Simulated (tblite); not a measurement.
Compound: C6H4ClO (doublet state).
Z-matrix (Å and degrees, GFN2-xTB geometry), rows numbered from 1:
```
O 
C   1  1.3509
C   2  1.3918  1  118.98
C   3  1.3905  2  120.44  1   179.97
C   4  1.3635  3  117.24  2    -0.09
C   5  1.3621  4  125.53  3     0.12
C   6  1.3913  5  116.52  4     0.00
Cl  7  1.7458  2  118.64  1     0.13
H   1  0.9703  2  108.73  3   179.84
H   3  1.0788  2  118.52  1     0.01
H   4  1.0781  3  120.44  2   179.96
H   6  1.0783  5  122.91  4   179.99
```

Method: GFN2-xTB as coded in tblite; computed harmonic values from a numerical Hessian at the method's own geometry, unscaled. This tight-binding method is rough: wavenumbers can miss measured ones by several per cent, in bad cases by 10 to 20. One conformer, not necessarily the lowest. Open shells enter through the occupations alone, without spin polarisation, and single modes of such species can be off by tens of per cent.

Harmonic wavenumbers (cm⁻¹): 143.4, 232.2, 257.7, 343.2, 384.7, 463.3, 465.7, 485.4, 522.1, 634.1, 646.9, 788.4, 788.7, 837.2, 884.1, 997.4, 1075.4, 1122.7, 1151.0, 1215.9, 1265.8, 1271.0, 1399.3, 1421.0, 1530.9, 1591.4, 3091.7, 3092.9, 3100.3, 3411.0.

A = 3152, B = 1579, C = 1052 MHz; mass 126.995 u (most abundant isotopes); point group Cs, symmetry number 1; spin multiplicity 2.

Question: Zero-point energy?

Answer: Half the sum of the wavenumbers: 17307 cm⁻¹ = 49.48 kcal/mol.

Question: Give the ideal-gas entropy at 273.15 K and 1 bar in the rigid-rotor, harmonic-oscillator model (classical rotation).

Answer: Translation 40.02, rotation 28.25, vibration 11.61, spin (R ln 2) 1.38: S = 81.3 cal/(mol K).

Question: And Cp and H(273.15 K) − H(0)?

Answer: Cp = 26.12 cal/(mol K), of which vibrations give 18.17 (their classical limit is 30 R = 59.6); H(273.15 K) − H(0) = 4.22 kcal/mol without the zero-point energy, 2.05 from vibrations.

Question: What must be added to the electronic energy to get the Gibbs energy at 273.15 K and 1 bar?

Answer: ZPE + [H(273.15 K) − H(0)] − T·S = 49.48 + 4.22 − 22.19 = 31.51 kcal/mol.

Question: Blend soft modes into free rotors: weight 1/[1 + (100 cm⁻¹/ν̃)⁴] for the oscillator and the rest for a rotor with moment μB/(μ + B), μ = h/(8π²ν), B = 10⁻⁴⁴ kg m². What vibrational entropy results?

Answer: 11.60 cal/(mol K) in place of 11.61, which changes −T·S at 273.15 K by 0.00 kcal/mol.

Question: Which modes carry the vibrational entropy at 273.15 K?

Answer: 143.4 cm⁻¹: 2.59; 232.2 cm⁻¹: 1.71; 257.7 cm⁻¹: 1.53; 343.2 cm⁻¹: 1.06; 384.7 cm⁻¹: 0.89; 463.3 cm⁻¹: 0.64 cal/(mol K); the other 24 give 3.18 together.

Hindered rotation and anharmonicity are outside this model. Other conformers, if any are populated, would add a mixing term that is left out.

The GFN2-xTB harmonic vibrations run behind this (12 atoms in its input) took 0.48 s of wall time on one thread of Intel Xeon at 2.6 GHz. The host was shared with other jobs, which can slow a run.
